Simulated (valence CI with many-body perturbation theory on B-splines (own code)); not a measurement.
Questions on No LXXXVIII

Level of theory: valence CI with perturbative core correlation (CI+MBPT): five valence electrons over a frozen Dirac-Fock core [Ne], a basis of 9 s, 9 p, 8 d, 6 f, 3 g, 1 h functions for each j, with the one-electron correlation potential Σ1 (screened to all orders), the two-electron term Σ2, the three-electron term Σ3, Breit, model QED; selected single and double excitations, second order for the rest, scaled by the run's own slope (own B-spline code, finite nucleus).

No measured spectrum was set against this ion. As an estimate, large intervals hold to a few tenths of a per cent, small ones and those within an open d or f shell to about a per cent. Among the levels kept, up to 1200 cm⁻¹ of a level comes from second order outside the variational space, and about a tenth of that is noise between levels of different J, which matters for small intervals.

Levels are named by their leading jj configuration (3d3/2^4 stands for four electrons in 3d with j = 3/2), which in mixed levels can hold well under half, so a name can repeat and another be missing.

Rates and lifetimes use the calculated energies. Strong lines usually hold to 10 to 20 %, long lifetimes can be off by a factor of two.

(1) What is the ground level?

(2) What is the ionisation energy?

(3) Name the longest-lived excited levels whose lifetime is computed, and their main decay.

(4) How well does LS coupling describe the low levels?

(5) Among levels below 21145 × 10³ cm⁻¹, which E1 lines absorb most strongly from the ground level?

(6) Where does the other parity begin?

(7) What are the static dipole polarisabilities of the lowest levels?

Results:

(1) (3s^2 3p1/2^2 3p3/2) J=3/2, composition 49 % 3s2 3p3 2P° + 28 % 3s2 3p3 2D° + 23 % 3s2 3p3 4S°, g = 1.312.

(2) 12979 eV; NIST lists 12980 ± 250 eV (theoretical).

(3) (3s^2 3p1/2 3p3/2 3d5/2) J=9/2 at 19917 × 10³ cm⁻¹ lives 391 ps, mostly by E2 to (3s^2 3p1/2^2 3d5/2) J=5/2; (3s^2 3p1/2 3p3/2 3d3/2) J=7/2 at 17036 × 10³ cm⁻¹ lives 114 ps, mostly by E1 to (3s^2 3p1/2 3p3/2^2) J=5/2.

(4) Among the lowest 20 levels the leading LS term, summed over configurations, holds 48 % on average. For single configurations the figures are 45 % in LS and 89 % in jj coupling. Terms mix most in the J = 7/2 level at 19482 × 10³ cm⁻¹, where the leading one holds 28 %.

(5) to (3s^2 3p1/2 3p3/2 3d3/2) J=3/2 at 0.5652 nm, f = 0.673; to (3s^2 3p1/2 3p3/2 3d3/2) J=5/2 at 0.5731 nm, f = 0.457; to (3s^2 3p1/2 3p3/2 3d3/2) J=1/2 at 0.5671 nm, f = 0.225.

(6) At (3s^2 3p1/2^2 3d3/2) J=3/2, 2817.4 × 10³ cm⁻¹.

(7) (3s^2 3p1/2^2 3p3/2) J=3/2 0.000462 (tensor 2.7e-05) bohr³, of which the core gives 9.76e-06.

The calculation behind this took 56 s (wall time) on one thread of Arm Neoverse N1. The host was shared with other jobs, which can slow a run.
